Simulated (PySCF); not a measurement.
This PySCF input asks for the NMR shieldings of `F/C=C\S[CH2][GeH3]`, C$_{3}$H$_{7}$FGeS; the geometry comes from GFN2-xTB.

```python
import basis_set_exchange as bse
import numpy as np
from pyscf import gto, dft
from pyscf.prop import nmr

atoms = """
F     0.809888   -0.401514    1.209402
C     1.753297    0.333544    0.562709
C     1.696358    0.658094   -0.720875
S     0.545472    0.267567   -1.963621
C    -0.648723   -0.843083   -1.155569
Ge   -1.731012    0.062034    0.239942
H     2.547405    0.630259    1.229327
H     2.496197    1.259480   -1.123189
H    -1.282678   -1.182181   -1.973406
H    -0.098473   -1.701974   -0.777423
H    -3.089130    0.353047   -0.323220
H    -1.123469    1.371219    0.616068
H    -1.879521   -0.806005    1.439632
"""
names = dict.fromkeys(["F", "C", "S", "Ge", "H"], "pcSseg-1")
basis = {el: gto.basis.parse(bse.get_basis(n, elements=[el], fmt="nwchem")) for el, n in names.items()}
mol = gto.M(atom=atoms, basis=basis, charge=0, verbose=0)
mf = dft.RKS(mol, xc="PBE0")
mf.grids.level = 2
mf.grids.alignment = dft.numint.BLKSIZE   # the property module wants whole blocks of grid points
mf.conv_tol = 1e-9
mf.kernel()

calc = nmr.RKS(mf)   # GIAO
C = mf.mo_coeff
Co = C[:, mf.mo_occ > 0]
resp = mf.gen_response(singlet=True, hermi=2)
def vind(x):   # induced exchange potential for any number of trial vectors
    d = np.einsum("pi,xij,qj->xpq", C, 2 * x.reshape(-1, C.shape[1], Co.shape[1]), Co, optimize=True)
    return np.einsum("xpq,pi,qj->xij", resp(d - d.transpose(0, 2, 1)), C, Co, optimize=True).ravel()
mo1, _ = nmr.rhf.solve_mo1(calc, with_cphf=vind)
sigma = calc.kernel(mo1)
for i, s in enumerate(sigma):   # ppm
    print("%2d %-2s %9.2f" % (i, mol.atom_pure_symbol(i), np.trace(s) / 3))
```

Question: What are the results?

Answer: 
```
 0 F     322.63
 1 C      32.47
 2 C      72.50
 3 S     468.02
 4 C     170.73
 5 Ge   1548.68
 6 H      24.63
 7 H      26.67
 8 H      29.86
 9 H      28.74
10 H      27.98
11 H      27.95
12 H      27.99
```

These numbers come from an equivalent density-fitted implementation of the same equations, which agrees with the script to about 0.01 ppm for H and up to a few tenths of a ppm for heavy atoms, so last digits may differ.

Relativistic effects, spin–orbit coupling among them, are left out; they matter for Ge and for the light atoms bonded to it.

Size and cost of the density-fitted run: 168 basis functions, 17 s wall time on 1 thread of an Arm Neoverse V2, shared host; peak memory 0.72 GiB.
